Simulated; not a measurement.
Species: Cf I. Configuration: [Rn] 5f9.5 6d0.5 7s2 (fractional occupations, a model configuration).

All-electron calculation, Dirac Kohn-Sham, LDA (Slater exchange, Perdew-Wang correlation), spin-unpolarised, spherical densities, finite nucleus; open shells fill j = l - 1/2 first; Fermi nuclear charge, rms radius 5.84 fm (estimated from 0.836 A^(1/3) + 0.57 fm). Program: a radial shooting solver on a logarithmic mesh with Libxc functionals.

Energy parts (eV):
part                       energy
total                  -899595.12
kinetic                1141395.73
electron-nucleus      -2359330.16
Hartree                 332568.96
exchange-correlation    -14229.65

Orbitals (lengths in bohr, moments of r in powers of bohr; <r^-3> diverges for s and p1/2; r(max) is where P^2 peaks):
orbital  occ.  eigenvalue (eV)  <r^-3>      <r>    r(max)   <1/r>
1s1/2       2        -135011.8       -  0.01241  0.007220   137.6
2s1/2       2        -25843.81       -  0.05120   0.04401   35.34
2p1/2       2        -25018.49       -  0.04102   0.03076   35.39
2p3/2       4        -19758.19   44540  0.05209   0.04051   24.52
3s1/2       2        -6654.140       -   0.1337    0.1247   12.76
3p1/2       2        -6267.930       -   0.1250    0.1148   12.69
3p3/2       4        -5036.079   11360   0.1448    0.1340   9.804
3d3/2       4        -4421.655    2036   0.1244    0.1025   9.712
3d5/2       6        -4181.112    1506   0.1301    0.1075   9.170
4s1/2       2        -1755.948       -   0.2889    0.2765   5.479
4p1/2       2        -1576.779       -   0.2859    0.2716   5.377
4p3/2       4        -1245.227    3103   0.3242    0.3083   4.383
4d3/2       4        -959.9244   529.7   0.3184    0.2950   4.212
4d5/2       6        -900.3959   380.2   0.3295    0.3052   4.020
4f5/2       6        -524.1362   97.60   0.3132    0.2554   3.778
4f7/2       8        -507.8175   90.53   0.3185    0.2598   3.706
5s1/2       2        -401.5895       -   0.5898    0.5645   2.483
5p1/2       2        -328.2208       -   0.6083    0.5766   2.373
5p3/2       4        -243.3962   789.3   0.6894    0.6503   1.993
5d3/2       4        -135.5324   114.6   0.7574    0.6913   1.774
5d5/2       6        -122.9216   80.67   0.7855    0.7147   1.697
5f5/2       6          -6.8140   10.50    1.159    0.8624   1.165
5f7/2     3.5          -5.1564   9.354    1.206    0.8806   1.126
6s1/2       2         -57.6708       -    1.301     1.187   1.035
6p1/2       2         -35.9129       -    1.451     1.286  0.9169
6p3/2       4         -22.6794   113.7    1.728     1.501  0.7482
6d3/2     0.5          -1.7658   5.066    3.236     2.204  0.4117
6d5/2       0          -1.2588   2.995    3.607     2.394  0.3709
7s1/2       2          -4.5065       -    3.798     3.192  0.3302

The highest occupied level is 6d3/2 at -1.766 eV. The density falls to 0.001 e/bohr^3 at r = 5.11 bohr. The electron density at the nucleus is 1.023e+07 e/bohr^3.

The calculation behind this took 0.3 s on one thread (processor not recorded).
